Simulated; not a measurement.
Problem. Coulomb parameter of the 5f shell of the einsteinium ion Es2+ in the model configuration [Rn] 5f10 6d1, as a second difference U = [E(n + 0.5) + E(n - 0.5) - 2 E(n)] / (0.5)^2 with all orbitals relaxed. "Bare": the charge of the atom changes with n. "Screened": the 6d shell takes up the change at fixed total charge, which measures U(5f,5f) + U(6d,6d) - 2 U(5f,6d). Method: scalar-relativistic Kohn-Sham, PBEsol, spin-unpolarised, spherical densities, point nucleus; computed with a radial shooting solver on a logarithmic mesh with Libxc functionals. Estimate both.

Solution. U(bare) = 14.258 eV, U(screened by 6d) = 2.992 eV, against the Slater integral F0(5f,5f) = 22.549 eV with frozen orbitals.

Time and hardware: 5 timed runs behind this took 0.22 to 0.24 s of wall time each (median 0.23 s), on one thread (processor not recorded).
